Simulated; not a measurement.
The numbers below are computed, except where a source is named.
The astatine ion At72+, configuration [Ne] 3s1.75 3p1 4s0.25 (fractional occupations, a model configuration). Level of theory: Dirac Kohn-Sham, revPBE, spin-unpolarised, spherical densities, finite nucleus; open shells fill j = l - 1/2 first; Fermi nuclear charge, rms radius 5.5391 fm (a radial shooting solver on a logarithmic mesh with Libxc functionals).

Normalised radial functions P(r) = r R(r) (large component), r in bohr:

r	1s1/2	3d3/2
0.00169	3.3595	0.0007
0.00189	3.6070	0.0009
0.002131	3.8836	0.0012
0.002384	4.1511	0.0015
0.002688	4.4456	0.0020
0.003006	4.7252	0.0026
0.003389	5.0265	0.0035
0.003791	5.3052	0.0045
0.004274	5.5959	0.0060
0.004781	5.8540	0.0079
0.00539	6.1093	0.0105
0.006029	6.3202	0.0138
0.006798	6.5079	0.0184
0.007604	6.6386	0.0241
0.008573	6.7212	0.0322
0.009589	6.7359	0.0422
0.01081	6.6761	0.0563
0.01209	6.5433	0.0736
0.01363	6.3139	0.0977
0.01525	6.0171	0.1270
0.0172	5.6135	0.1676
0.01923	5.1640	0.2162
0.02169	4.6175	0.2823
0.02426	4.0632	0.3601
0.02735	3.4442	0.4637
0.03059	2.8660	0.5826
0.03449	2.2715	0.7366
0.03858	1.7618	0.9072
0.04349	1.2831	1.1195
0.04865	0.9108	1.3439
0.05485	0.5964	1.6079
0.06135	0.3787	1.8682
0.06917	0.2169	2.1487
0.07737	0.1197	2.3953
0.08724	0.0579	2.6209
0.09758	0.0268	2.7728
0.11	0.0105	2.8489
0.1231	0.0039	2.8214
0.1387	0.0012	2.6768
0.1552	0.0003	2.4378
0.175	0.0001	2.0900
0.1957	0.0000	1.7113
0.2207	0.0000	1.2910
0.2468	0.0000	0.9247
0.2783	0.0000	0.5938
0.3113	0.0000	0.3591
0.3509	0.0000	0.1881
0.3925	0.0000	0.0919
0.4426	0.0000	0.0372
0.495	0.0000	0.0139
0.5582	0.0000	0.0041
0.6243	0.0000	0.0011
0.7039	0.0000	0.0002
0.7873	0.0000	0.0000
0.8877	0.0000	0.0000

1s1/2: eigenvalue -102374 eV, 0 radial nodes, <r> = 0.0153 bohr, 90 % of the charge inside 0.0281 bohr. 3d3/2 (empty): eigenvalue -8476.0 eV, 0 radial nodes, <r> = 0.132 bohr, 90 % of the charge inside 0.202 bohr.

The calculation behind this took 0.08 s of wall time on one thread (processor not recorded).
